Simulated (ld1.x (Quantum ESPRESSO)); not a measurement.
## Logarithmic derivatives: zinc, RRKJ

```
Element                 : zinc
Generator               : ld1.x (Quantum ESPRESSO) 7.5
Type                    : norm-conserving RRKJ (Kleinman–Bylander form)
Functional              : PBE
Relativity              : fully relativistic
Frozen core             : [Ar]
Valence charge          : 12
Reference configuration : 3d10 4s1.75 4p0.25
Partial waves           : 4s (bound): rc 2.20 bohr; 3d (bound): rc 0.75 bohr; 4p (bound): rc 3.10 bohr
Local potential         : the p channel
Core correction         : Bessel-smoothed model core inside 0.75 bohr
rho0                    : 0.001
```

Open shells are filled in proportion to 2j + 1 (rel_dist='average').

The phase is arctan(r·u′/u) with u = r·R(r), unwrapped; energies in Ry, scanned from -3 to 5 Ry. A pole is an energy at which the radial function vanishes at the test radius. The pseudo phase is shifted by a multiple of π to meet the all-electron one at the reference energy, and phase errors are pseudo minus all-electron; the curves can meet again beyond the range given. Levels narrower than the energy grid can be missing from the lists of poles.

Task: For each channel, where are the poles, and over which energies does the pseudopotential scatter like the atom?

Result:

| channel | radius (bohr) | reference energy (Ry) | poles, all-electron | poles, pseudo | unbroken range about the reference energy with phases within 0.05 rad | phase error 1 Ry above the reference energy (rad) |
| --- | --- | --- | --- | --- | --- | --- |
| s | 3.34 | -0.47 | -0.01, 4.16 | -0.00, 4.64 | below 1.4 | +0.004 |
| p1/2 | 3.34 | -0.11 | 0.75, 4.99 | 0.75, 4.40 | below 1.8 | -0.001 |
| p3/2 | 3.34 | -0.10 | 0.78 | 0.75, 4.40 | below 1.7 | -0.010 |
| d3/2 | 3.34 | -0.81 | -0.79, 2.16 | -0.79, 2.54 | below 0.4 | +0.024 |
| d5/2 | 3.34 | -0.78 | -0.76, 2.17 | -0.76, 2.55 | below 0.4 | +0.026 |

Note: ghost state, extra bound levels that the all-electron valence spectrum of the same l lacks: s at -180.6 eV. A true bound ghost makes a file unfit for plane-wave use.

Phases in the d3/2 channel:

```json
{"E (Ry)": "-3.00", "all-electron": "1.403", "pseudo": "1.403"}
{"E (Ry)": "-2.52", "all-electron": "1.388", "pseudo": "1.388"}
{"E (Ry)": "-2.04", "all-electron": "1.369", "pseudo": "1.369"}
{"E (Ry)": "-1.56", "all-electron": "1.342", "pseudo": "1.342"}
{"E (Ry)": "-1.08", "all-electron": "1.291", "pseudo": "1.292"}
{"E (Ry)": "-0.60", "all-electron": "-1.845", "pseudo": "-1.843"}
{"E (Ry)": "-0.12", "all-electron": "-1.972", "pseudo": "-1.964"}
{"E (Ry)": "0.36", "all-electron": "-2.267", "pseudo": "-2.219"}
{"E (Ry)": "0.84", "all-electron": "-3.530", "pseudo": "-3.240"}
{"E (Ry)": "1.32", "all-electron": "-4.414", "pseudo": "-4.296"}
{"E (Ry)": "1.80", "all-electron": "-4.630", "pseudo": "-4.562"}
{"E (Ry)": "2.28", "all-electron": "-4.735", "pseudo": "-4.672"}
{"E (Ry)": "2.76", "all-electron": "-4.820", "pseudo": "-4.742"}
{"E (Ry)": "3.24", "all-electron": "-4.931", "pseudo": "-4.802"}
{"E (Ry)": "3.72", "all-electron": "-5.206", "pseudo": "-4.872"}
{"E (Ry)": "4.20", "all-electron": "-6.678", "pseudo": "-4.989"}
{"E (Ry)": "4.68", "all-electron": "-7.527", "pseudo": "-5.317"}
```

Cost: the calculation behind this took 1.4 s (wall time) on one thread (processor not recorded).
